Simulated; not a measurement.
Calculated with an electronic-structure code (gas phase, PBE0-D4/def2-TZVP geometries, no zero-point term in ΔE). CCSD(T)/CBS is the MP2 limit (def2-TZVPP, def2-QZVPP) plus CCSD(T) − MP2 in def2-TZVPP, frozen cores. DFT in def2-TZVPP. B3LYP here is the variant with VWN-RPA as its local correlation; programs differ in this. Elements past krypton have def2 core potentials. For Sn outer-core shells are correlated without core-valence functions, which leaves a few kJ/mol of doubt a bond. Each species was taken in one conformer, which may not be the lowest.

`C[Si@H](O)[Si@H](O)F` + `O[SiH2][CH2][SnH3]` → `O[SiH2]C[SiH](O)F` + `C[SiH](O)[SnH3]`  (redistribution)

Task: Is it downhill or uphill in electronic energy at CCSD(T)/CBS, and by how much? (Best estimate.)

Result: Computed: Downhill: ΔE = -17.7 kcal/mol.

Task: What do these levels give: r2SCAN-D4, PBE0-D4, B3LYP-D4, ωB97X-V, ωB97M-V, B2PLYP, r2SCAN, PBE0, MP2/def2-TZVPP, MP2/def2-QZVPP, SCS-MP2/def2-QZVPP, HF/CBS(def2)? (Best estimate.)

Result: The calculation gave: r2SCAN-D4 -19.2, PBE0-D4 -18.4, B3LYP-D4 -18.2, ωB97X-V -17.7, ωB97M-V -19.4, B2PLYP -18.1, r2SCAN -19.1, PBE0 -18.2, MP2/def2-TZVPP -18.3, MP2/def2-QZVPP -18.4, SCS-MP2/def2-QZVPP -17.4, HF/CBS(def2) -17.7 kcal/mol.

Largest T1 diagnostic among the species: 0.013.

From PBE to PBE0 (25 % exact exchange), in def2-TZVPP and without D4, ΔE moves by −0.9 kcal/mol.

Wall-clock times of runs on species here (12 to 13 atoms): PBE0-D4/def2-TZVPP single point (4 runs), 2.5 to 9 s each on 2 to 4 threads, plus one NVIDIA H100 GPU for one of the runs; PBE0-D4/def2-TZVP vibrational analysis, 2.7 min on one NVIDIA H100 GPU, with 2 threads. They ran on various AMD EPYC, Arm Neoverse and Intel Xeon processors (where recorded). Some hosts and some GPUs were shared, so the times are rough. The program was a development build.
